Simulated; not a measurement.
The bohrium ion Bh4+, 103 electrons, occupied as [Rn] 5f14 6d2 6f1 (not the ground configuration).

Method: scalar-relativistic Kohn-Sham, exchange-only B88, spin-polarised, spherical densities, point nucleus; open shells are filled with parallel spins first (spin-orbit coupling, left out, can overturn this in heavy ions); computed with a radial shooting solver on a logarithmic mesh with Libxc functionals.

Energy parts (eV):
total: -1130925.60
kinetic: 1460027.35
electron-nucleus: -2977473.43
Hartree: 403407.71
exchange: -16887.22

Orbitals (lengths in bohr, moments of r in powers of bohr):
[
 {"orbital": "1s down", "occ.": "1", "eigenvalue (eV)": "-170854.3", "<r^2>": "0.0001632"},
 {"orbital": "1s up", "occ.": "1", "eigenvalue (eV)": "-170854.3", "<r^2>": "0.0001632"},
 {"orbital": "2s up", "occ.": "1", "eigenvalue (eV)": "-34054.74", "<r^2>": "0.002391"},
 {"orbital": "2s down", "occ.": "1", "eigenvalue (eV)": "-34054.67", "<r^2>": "0.002391"},
 {"orbital": "2p up", "occ.": "3", "eigenvalue (eV)": "-26254.82", "<r^2>": "0.002397"},
 {"orbital": "2p down", "occ.": "3", "eigenvalue (eV)": "-26254.76", "<r^2>": "0.002397"},
 {"orbital": "3s up", "occ.": "1", "eigenvalue (eV)": "-9032.473", "<r^2>": "0.01549"},
 {"orbital": "3s down", "occ.": "1", "eigenvalue (eV)": "-9032.448", "<r^2>": "0.01549"},
 {"orbital": "3p up", "occ.": "3", "eigenvalue (eV)": "-6940.147", "<r^2>": "0.01808"},
 {"orbital": "3p down", "occ.": "3", "eigenvalue (eV)": "-6940.120", "<r^2>": "0.01808"},
 {"orbital": "3d up", "occ.": "5", "eigenvalue (eV)": "-5573.544", "<r^2>": "0.01533"},
 {"orbital": "3d down", "occ.": "5", "eigenvalue (eV)": "-5573.497", "<r^2>": "0.01533"},
 {"orbital": "4s up", "occ.": "1", "eigenvalue (eV)": "-2539.348", "<r^2>": "0.06955"},
 {"orbital": "4s down", "occ.": "1", "eigenvalue (eV)": "-2539.294", "<r^2>": "0.06955"},
 {"orbital": "4p up", "occ.": "3", "eigenvalue (eV)": "-1862.535", "<r^2>": "0.08632"},
 {"orbital": "4p down", "occ.": "3", "eigenvalue (eV)": "-1862.487", "<r^2>": "0.08632"},
 {"orbital": "4d up", "occ.": "5", "eigenvalue (eV)": "-1341.890", "<r^2>": "0.09309"},
 {"orbital": "4d down", "occ.": "5", "eigenvalue (eV)": "-1341.832", "<r^2>": "0.09309"},
 {"orbital": "4f up", "occ.": "7", "eigenvalue (eV)": "-839.9292", "<r^2>": "0.08549"},
 {"orbital": "4f down", "occ.": "7", "eigenvalue (eV)": "-839.8721", "<r^2>": "0.08548"},
 {"orbital": "5s up", "occ.": "1", "eigenvalue (eV)": "-657.5324", "<r^2>": "0.2740"},
 {"orbital": "5s down", "occ.": "1", "eigenvalue (eV)": "-657.3894", "<r^2>": "0.2740"},
 {"orbital": "5p up", "occ.": "3", "eigenvalue (eV)": "-436.0750", "<r^2>": "0.3641"},
 {"orbital": "5p down", "occ.": "3", "eigenvalue (eV)": "-435.9477", "<r^2>": "0.3641"},
 {"orbital": "5d up", "occ.": "5", "eigenvalue (eV)": "-251.1822", "<r^2>": "0.4776"},
 {"orbital": "5d down", "occ.": "5", "eigenvalue (eV)": "-251.0540", "<r^2>": "0.4772"},
 {"orbital": "6s up", "occ.": "1", "eigenvalue (eV)": "-144.0575", "<r^2>": "1.218"},
 {"orbital": "6s down", "occ.": "1", "eigenvalue (eV)": "-143.3454", "<r^2>": "1.207"},
 {"orbital": "6p up", "occ.": "3", "eigenvalue (eV)": "-88.7860", "<r^2>": "1.906"},
 {"orbital": "6p down", "occ.": "3", "eigenvalue (eV)": "-87.3016", "<r^2>": "1.871"},
 {"orbital": "5f up", "occ.": "7", "eigenvalue (eV)": "-81.7914", "<r^2>": "0.8047"},
 {"orbital": "5f down", "occ.": "7", "eigenvalue (eV)": "-81.4367", "<r^2>": "0.7938"},
 {"orbital": "6d up", "occ.": "2", "eigenvalue (eV)": "-45.7855", "<r^2>": "3.625"},
 {"orbital": "6d down", "occ.": "0", "eigenvalue (eV)": "-43.2915", "<r^2>": "3.531"},
 {"orbital": "6f up", "occ.": "1", "eigenvalue (eV)": "-19.7313", "<r^2>": "11.99"}
]

The highest occupied level is 6f up at -19.731 eV. The configuration is held as typed, so some empty levels lie below it. Spin moment in Bohr magnetons: 3. The density falls to 0.001 e/bohr^3 at r = 4.18 bohr. Summed over all electrons, <r^2> = 54.78 bohr^2, which gives a Langevin (diamagnetic) susceptibility term of -43.4 x 10^-6 cm^3/mol.

Time and hardware: the run behind this needed 0.53 s (wall time) on one thread (processor not recorded).
